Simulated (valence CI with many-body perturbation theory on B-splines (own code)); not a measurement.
**From CI to CI+MBPT in Cf LVIII**

Calculated by configuration interaction combined with many-body perturbation theory (CI+MBPT): five valence electrons over a frozen Dirac-Fock core [Kr], a basis of 7 s, 7 p, 8 d, 6 f, 4 g, 1 h functions for each j, with the one-electron correlation potential Σ1, the two-electron term Σ2, the three-electron term Σ3, Breit, model QED; selected CI, second order for the rest (own B-spline code, finite nucleus).

No measured spectrum was set against this ion. As an estimate, large intervals hold to a few tenths of a per cent, small ones and those within an open d or f shell to about a per cent. The list stops below the first excitations out of the core. Only levels of the ground parity were solved; by the run's estimate the other parity begins above the list, which can be wrong where configurations are misplaced.

Each rung adds one term. CI alone is the Dirac-Coulomb CI over the frozen core; QED comes last and gives the full result, which names the levels. Energies are above (4d3/2^4 4d5/2) J=5/2 on the same rung, in eV.

Levels are named by their leading jj configuration (3d3/2^4 stands for four electrons in 3d with j = 3/2), which in mixed levels can hold well under half, so a name can repeat and another be missing. Letters in brackets count levels of one name in rising energy.

```
                      Level  CI alone
(4d3/2^3 4d5/2^2) J=5/2 [a]     71.99
(4d3/2^3 4d5/2^2) J=7/2 [a]     79.12
(4d3/2^3 4d5/2^2) J=3/2 [a]     79.79
   (4d3/2^3 4d5/2^2) J=11/2     81.09
    (4d3/2^3 4d5/2^2) J=9/2     83.86
(4d3/2^3 4d5/2^2) J=5/2 [b]     85.84
(4d3/2^3 4d5/2^2) J=7/2 [b]     88.38
    (4d3/2^3 4d5/2^2) J=1/2     88.36
(4d3/2^3 4d5/2^2) J=3/2 [b]     98.76
(4d3/2^2 4d5/2^3) J=5/2 [a]    149.87
(4d3/2^2 4d5/2^3) J=7/2 [a]    155.90
   (4d3/2^2 4d5/2^3) J=11/2    157.23
(4d3/2^2 4d5/2^3) J=9/2 [a]    157.90
(4d3/2^2 4d5/2^3) J=1/2 [a]    159.72
   (4d3/2^2 4d5/2^3) J=13/2    161.26
(4d3/2^2 4d5/2^3) J=3/2 [a]    160.57
```

What do these energies become with core correlation, Breit and QED?

(4d3/2^3 4d5/2^2) J=5/2 [a] 71.62 (-0.363); (4d3/2^3 4d5/2^2) J=7/2 [a] 78.15 (-0.967); (4d3/2^3 4d5/2^2) J=3/2 [a] 79.22 (-0.577); (4d3/2^3 4d5/2^2) J=11/2 79.49 (-1.605); (4d3/2^3 4d5/2^2) J=9/2 82.44 (-1.411); (4d3/2^3 4d5/2^2) J=5/2 [b] 84.70 (-1.137); (4d3/2^3 4d5/2^2) J=7/2 [b] 86.95 (-1.433); (4d3/2^3 4d5/2^2) J=1/2 87.40 (-0.969); (4d3/2^3 4d5/2^2) J=3/2 [b] 97.88 (-0.879); (4d3/2^2 4d5/2^3) J=5/2 [a] 148.94 (-0.938); (4d3/2^2 4d5/2^3) J=7/2 [a] 154.34 (-1.555); (4d3/2^2 4d5/2^3) J=11/2 155.09 (-2.145); (4d3/2^2 4d5/2^3) J=9/2 [a] 155.97 (-1.931); (4d3/2^2 4d5/2^3) J=1/2 [a] 158.41 (-1.313); (4d3/2^2 4d5/2^3) J=13/2 158.50 (-2.758); (4d3/2^2 4d5/2^3) J=3/2 [a] 159.56 (-1.007).

How does the ionisation energy move along the ladder, and which term matters most?

CI alone 3578.3, + Σ1 3581.2, + Σ2 3585.1, + Σ3 3585.1, + Breit 3583.0, + QED 3583.1 eV. The largest step is Σ2, 4.0 eV. NIST lists 3581 ± 6 eV (theoretical).

The run behind this took 3.6 min (wall time) on one thread of Arm Neoverse V1. The host was shared with other jobs, which can slow a run.
